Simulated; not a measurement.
Values are calculated unless marked as measured or tabulated.
Species: Sb2+. Configuration: [Kr] 4d10 5s2 5p1 (the NIST ground configuration). Level of theory: Dirac Kohn-Sham, LDA (Slater exchange, Perdew-Wang correlation), spin-unpolarised, spherical densities, point nucleus; open shells are shared between the two j in proportion to 2j + 1 (a radial shooting solver on a logarithmic mesh with Libxc functionals).

Normalised radial functions P(r) = r R(r) (large component), r in bohr:

```
   r/bohr * 5s1/2, o 6s1/2 (the largest magnitude, 0.807, reaches the edge; | marks zero, & curves that meet)
  0.00184                             |&
 0.002534                             |o*
 0.003461                             |o*
 0.004729                             |o*
  0.00646                             |o *
 0.008826                             | o*
  0.01206                             | o *
   0.0166                             | o *
  0.02268                             |o *
  0.03099                             o*
  0.04234                           *o|
  0.05784                         * o |
  0.07902                       *  o  |
   0.1088                         * o |
   0.1487                             |&
   0.2031                             |   o  *
   0.2775                             |   o   *
   0.3791                             &
   0.5178                  *     o    |
   0.7131                 *      o    |
   0.9743                             | &
    1.331                             |        o         *
    1.818                             |        o                 *
    2.484                            o|                    *
    3.421               o             |         *
    4.674           o                 |  *
    6.385                 o           *
    8.723                         o   *
    11.92                            o*
    16.28                             &
```

5s1/2: eigenvalue -29.805 eV, 4 radial nodes at r = 0.0355, 0.141, 0.379, 0.946 bohr, <r> = 2.08 bohr, 90 % of the charge inside 3.02 bohr. 6s1/2 (empty): eigenvalue -9.759 eV, 5 radial nodes at r = 0.0355, 0.141, 0.377, 0.922, 2.44 bohr, <r> = 4.71 bohr, 90 % of the charge inside 6.69 bohr.

The calculation behind this took 0.16 s of wall time on one thread (processor not recorded).
